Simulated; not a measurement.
Charge is removed step by step from the 7s1/2 level of Lr, starting from [Rn] 5f14 7s2 7p1. All-electron calculation, Dirac Kohn-Sham, PBE, spin-unpolarised, spherical densities, finite nucleus; open shells fill j = l - 1/2 first; Fermi nuclear charge, rms radius 5.95 fm (estimated from 0.836 A^(1/3) + 0.57 fm). Program: a radial shooting solver on a logarithmic mesh with Libxc functionals.

removed (e)  E - E(0) (eV)  eigenvalue (eV)  E minus straight line (eV)
0                    0.000           -6.075                       0.000
0.25                 1.696           -7.507                      -0.562
0.5                  3.758           -8.998                      -0.758
0.75                 6.200          -10.541                      -0.575
1                    9.033          -12.130                       0.000

Removing the whole electron costs 9.033 eV by Delta-SCF, against 6.075 eV from minus the eigenvalue at the starting occupation. Slater's transition state (half an electron removed) gives 8.998 eV. Integrating minus the eigenvalue over the occupation (Janak's theorem) gives 9.033 eV. The mean slope of the eigenvalue, de/dn, is 6.05 eV per electron.

Run times: 5 timed runs behind this took 0.21 to 0.22 s of wall time each (median 0.22 s), on one thread (processor not recorded).
